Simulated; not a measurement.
Reaction (ligand exchange at the Al–Te bond): `[SiH3][CH2][AlH][TeH]` + NH₃ → `[NH2][AlH][CH2][SiH3]` + H₂Te

Calculated with an electronic-structure code (gas phase, PBE0-D4/def2-TZVP geometries, no zero-point term in ΔE). CCSD(T)/CBS is the MP2 limit (def2-TZVPP, def2-QZVPP) plus CCSD(T) − MP2 in def2-TZVPP, frozen cores. This one scheme is used for every species. Functionals use def2-TZVPP. B3LYP here is the variant with VWN-RPA as its local correlation; programs differ in this. def2 core potentials past Kr. For Te outer-core shells are correlated without core-valence functions, which leaves a few kJ/mol of doubt a bond. Each species was taken in one conformer, which may not be the lowest.

```tsv
level	ΔE (kJ/mol)
PBE0-D4	36.6
ωB97X-V	24.5
r2SCAN	27.7
B3LYP	19.3
MP2/def2-TZVPP	34.0
CCSD/def2-TZVPP	25.3
SCS-MP2/def2-QZVPP	30.4
CCSD/CBS(def2)	31.2
```

Q: What does CCSD(T)/CBS give? (Best estimate.)

A: the program gave: +33.4 kJ/mol. The listed levels differ from it by 3.2, -8.9, -5.7, -14.1, 0.6, -8.1, -3.0, -2.2 kJ/mol.

Largest T1 diagnostic among the species: 0.011.

In def2-TZVPP, CCSD(T) changes the Hartree–Fock value by +3.7 kJ/mol (the triples alone add +2.2 kJ/mol) and MP2 changes it by +10.2 kJ/mol. The D4 term adds +4.7 kJ/mol with B3LYP and +2.8 kJ/mol with PBE0; it sums over pairs of atoms, weighted by their polarisabilities, and B3LYP, whose exchange is more repulsive, gets the larger term.

CCSD(T)/CBS has its own doubt, a few kJ/mol and more with outer-core shells, so smaller differences from it don't rank the levels.

Wall-clock times of runs on species here (3 to 12 atoms): PBE0-D4/def2-TZVPP single point (4 runs), 0.25 to 4.1 s each; CCSD(T)/def2-TZVPP single point (4 runs), 0.75 s to 3.9 min each. They ran on 2 to 4 threads of various AMD EPYC and Arm Neoverse processors (where recorded). Some hosts were shared, so the times are rough. The program was a development build.
